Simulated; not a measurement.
```yaml
crystal:
  periodic: [false, false, false]
  atoms:
    - {symbol: N, position_ang: [1.825876, 0.189729, -0.497681]}
    - {symbol: C, position_ang: [0.888133, 0.063889, 0.316146]}
    - {symbol: F, position_ang: [1.211102, 0.038241, 1.625163]}
    - {symbol: Si, position_ang: [-0.984919, -0.105753, 0.044680]}
    - {symbol: H, position_ang: [1.479446, 0.197906, -1.453109]}
    - {symbol: H, position_ang: [-1.675812, 1.015734, 0.724151]}
    - {symbol: H, position_ang: [-1.212701, -0.056098, -1.420078]}
    - {symbol: H, position_ang: [-1.438923, -1.400648, 0.605029]}
basis:
  gaussian: {orbitals: aug-cc-pVTZ}
magnetization: {spin_polarized: true, initial_magnetization: 6}
hamiltonian: {xc: {name: RPBE}, dispersion: d3bj}
```

```sh
$ dft run in.yaml --threads 2 --pin off --events-out ev --progress --plain --max-ram 4352MiB
```

Output, abridged:

```
Functional definition: RPBE
1198 factors; their error is unknown
mean field evaluation 1: about -13148.0331 eV, gradient 6.2e1 eV
mean field evaluation 2: about -13072.0348 eV, gradient 1.4e2 eV
mean field evaluation 4: about -13121.1772 eV, gradient 7.6e1 eV
mean field evaluation 8: about -13167.8093 eV, gradient 7.8e0 eV
mean field evaluation 16: about -13168.2802 eV, gradient 4.8e-2 eV
mean field evaluation 32: about -13168.2468 eV, gradient 8.3e-5 eV
mean field -13168.24680490 eV, -483.9241443217 hartree, gradient 6.5e-6 eV, S^2 12.006942; 10 other end points of the search recorded, 0 dependent functions left out
reference -13168.24687633 eV, -483.9241469466 hartree; 23, 17 occupied and 257, 263 virtual orbitals, 1198 factors
Total energy: -13169.07600447 eV, -483.9546168441 hartree
```

Something in this input is off. What?

The spin is set far too high for this molecule. Self-consistency was reached. The result belongs to that input, not to the molecule as meant.
